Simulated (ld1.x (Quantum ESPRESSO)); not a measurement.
An all-electron radial function and its pseudo partner (uranium (U))

Columns: radius, all-electron u(r) and pseudo u(r) of the 7p shell (level -1.15 eV) of uranium in the configuration [Rn] 5f3 6d1 7s2 7p0; PBE, scalar-relativistic, TM semilocal scheme, ld1.x (Quantum ESPRESSO) 7.5.

```csv
r (bohr),all-electron,pseudo
0.168,-0.0013,-0.0118
0.335,0.0474,-0.0432
0.503,-0.0902,-0.0844
0.670,-0.1032,-0.1223
0.838,-0.0186,-0.1467
1.005,0.0806,-0.1532
1.172,0.1524,-0.1448
1.340,0.1868,-0.1282
1.508,0.1872,-0.1103
1.675,0.1624,-0.0959
1.842,0.1210,-0.0871
2.010,0.0695,-0.0848
2.178,0.0135,-0.0900
2.345,-0.0429,-0.1035
2.512,-0.0976,-0.1265
2.680,-0.1496,-0.1593
2.848,-0.1976,-0.1993
3.015,-0.2410,-0.2410
3.182,-0.2798,-0.2798
3.350,-0.3143,-0.3143
3.518,-0.3443,-0.3443
3.685,-0.3699,-0.3699
3.852,-0.3915,-0.3915
4.020,-0.4093,-0.4093
4.188,-0.4235,-0.4235
4.355,-0.4343,-0.4343
```

(1) How many radial nodes do the two functions have?

(2) At about which radius was the pseudo-wave matched?

(3) Is the pseudo-wave norm-conserving?

Answers

(1) The all-electron 7p function has n − l − 1 = 5 (the table is too coarse to show those close to the nucleus); the pseudo-wave has 0, since the states of the same l below it are removed with the core.

(2) 3.15 bohr, where the columns begin to agree (steps of 0.17 bohr).

(3) Yes: the TM semilocal scheme keeps the norm inside the radius equal to the all-electron one, which fixes the energy derivative of the logarithmic derivative at the level.

Run time: the calculation behind this took 1.8 s (wall time) on one thread (processor not recorded).
